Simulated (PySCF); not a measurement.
Geometry:
| atom | x (Å) | y (Å) | z (Å) |
| --- | --- | --- | --- |
| C1 | 0.493 | -1.425 | -0.943 |
| C2 | 0.413 | -0.089 | -0.205 |
| C3 | -0.773 | -0.001 | 0.764 |
| C4 | -2.133 | -0.050 | 0.092 |
| C5 | -3.391 | 0.255 | 0.933 |
| C6 | -3.969 | 1.010 | -0.279 |
| C7 | -2.541 | 1.104 | -0.849 |
| Si8 | 2.040 | 0.288 | 0.706 |
| Si9 | 3.914 | 0.058 | -0.684 |
| P10 | 1.920 | 2.398 | 1.551 |
| H11 | 0.648 | -2.262 | -0.242 |
| H12 | -0.432 | -1.635 | -1.505 |
| H13 | 1.321 | -1.446 | -1.669 |
| H14 | 0.305 | 0.720 | -0.954 |
| H15 | -0.711 | 0.940 | 1.340 |
| H16 | -0.701 | -0.816 | 1.508 |
| H17 | -2.269 | -1.014 | -0.426 |
| H18 | -3.152 | 0.941 | 1.762 |
| H19 | -3.960 | -0.595 | 1.339 |
| H20 | -4.609 | 0.359 | -0.894 |
| H21 | -4.511 | 1.948 | -0.091 |
| H22 | -2.048 | 2.044 | -0.551 |
| H23 | -2.403 | 0.970 | -1.933 |
| H24 | 2.179 | -0.628 | 1.886 |
| H25 | 4.114 | -1.344 | -1.173 |
| H26 | 3.748 | 0.949 | -1.877 |
| H27 | 5.146 | 0.482 | 0.051 |
| H28 | 3.264 | 2.393 | 2.034 |
| H29 | 2.269 | 3.025 | 0.314 |

Geometry: PBE0-D3(BJ)/def2-SVP; GIAO shifts from PySCF, gas phase, non-relativistic, averaged over equivalent atoms.

At PBE0/pcSseg-1 (286 basis functions, 99 s wall time on 1 thread of an Arm Neoverse V1, shared host):
| atoms | δ (ppm) |
| --- | --- |
| C3 | 42.4 |
| C4 | 33.9 |
| C5 | 30.4 |
| C7 | 28.8 |
| C6 | 19.5 |
| C1 | 17.3 |
| C2 | 16.9 |
| Si8 | -32.4 |
| Si9 | -101.1 |
| P10 | -280.7 |
| H24 | 3.95 |
| H25/H26/H27 | 3.56 |
| H17 | 2.42 |
| H19 | 1.93 |
| H23 | 1.84 |
| H20 | 1.80 |
| H21 | 1.67 |
| H15 | 1.64 |
| H18 | 1.60 |
| H28/H29 | 1.48 |
| H22 | 1.29 |
| H16 | 1.19 |
| H11/H12/H13 | 1.03 |
| H14 | 0.53 |

Chemical shifts δ = σref − σ; $^{13}$C (σ = 184.41 ppm) and $^{29}$Si (σ = 351.99 ppm) and $^{1}$H (σ = 31.27 ppm) vs TMS; H3PO4 for $^{31}$P (σ = 310.13 ppm), all at this level.

**Question.** Predict the values at KT3/pcSseg-1 on the same geometry.

**Answer.** 
| atoms | δ at KT3/pcSseg-1 | change |
| --- | --- | --- |
| C3 | 43.3 | +0.9 |
| C4 | 36.8 | +2.9 |
| C5 | 32.8 | +2.4 |
| C7 | 31.0 | +2.2 |
| C6 | 22.5 | +3.0 |
| C1 | 18.2 | +0.9 |
| C2 | 19.8 | +2.9 |
| Si8 | -32.1 | +0.3 |
| Si9 | -97.6 | +3.5 |
| P10 | -254.1 | +26.6 |
| H24 | 3.82 | -0.13 |
| H25/H26/H27 | 3.45 | -0.11 |
| H17 | 2.62 | +0.20 |
| H19 | 2.03 | +0.10 |
| H23 | 1.98 | +0.14 |
| H20 | 1.88 | +0.08 |
| H21 | 1.76 | +0.09 |
| H15 | 1.76 | +0.12 |
| H18 | 1.67 | +0.07 |
| H28/H29 | 1.41 | -0.07 |
| H22 | 1.40 | +0.11 |
| H16 | 1.30 | +0.11 |
| H11/H12/H13 | 1.07 | +0.04 |
| H14 | 0.74 | +0.21 |

Scale: $^{13}$C (σ = 182.31 ppm), $^{29}$Si (σ = 365.51 ppm), $^{1}$H (σ = 31.32 ppm) vs TMS; $^{31}$P (σ = 332.35 ppm) vs H3PO4 (reference shieldings calculated alike).

The largest change is at P10 (phosphorus bonded to Si, 2 H). Cost: 286 basis functions, 120 s wall time on 1 thread of an Arm Neoverse V1, shared host. The order of the carbon signals changes between the two levels.

Experimental scales use liquid or dissolved standards, which lie at an offset from isolated H3PO4.
